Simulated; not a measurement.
Someone meant to run HF/def2-SV(P) on CH3ClGa, charge +1, singlet, geometry from GFN2-xTB (such geometries of metal compounds can be far from the true shape).

Here is a job for the program.
Input:
```yaml
crystal:
  periodic: [false, false, false]
  atoms:
    - {symbol: Ga, position_ang: [-0.02949605, 0.21092034, -0.17180108]}
    - {symbol: C, position_ang: [-0.25182895, 1.80077869, -1.46678940]}
    - {symbol: H, position_ang: [-1.09263920, 2.40726386, -1.11189005]}
    - {symbol: H, position_ang: [-0.45232670, 1.39490913, -2.46469233]}
    - {symbol: H, position_ang: [0.68104669, 2.37554123, -1.45535510]}
    - {symbol: Cl, position_ang: [0.19348649, -1.38358335, 1.12697102]}
basis:
  gaussian:
  orbitals: def2-SV_P_.json
hamiltonian:
  xc: hf
total_charge: 1
```
The basis file holds def2-SV(P) in the JSON format of the Basis Set Exchange.

The log (banner, timings and long lists left out):

```
Error: YAML parse error: error: line 11 column 11: `gaussian:` is empty; name the basis at `orbitals`, or remove the key
  --> <input>:11:11
   |
 9 |     - {symbol: Cl, position_ang: [0.19348649, -1.38358335, 1.12697102]}
10 | basis:
11 |   gaussian:
   |           ^ `gaussian:` is empty; name the basis at `orbitals`, or remove the key
12 |   orbitals: def2-SV_P_.json
13 | hamiltonian:
   |
```

Diagnose this run.

The block under gaussian lost its indent. The program stops before any SCF cycle: `Error: YAML parse error: error: line 11 column 11: 'gaussian:' is empty; name the basis at 'orbitals', or remove the key`. Mend: indent orbitals under gaussian.
Input:
```diff
   gaussian:
-  orbitals: def2-SV_P_.json
+    orbitals: def2-SV_P_.json
 hamiltonian:
```
The mended run converges to -2421.72557 Eh.
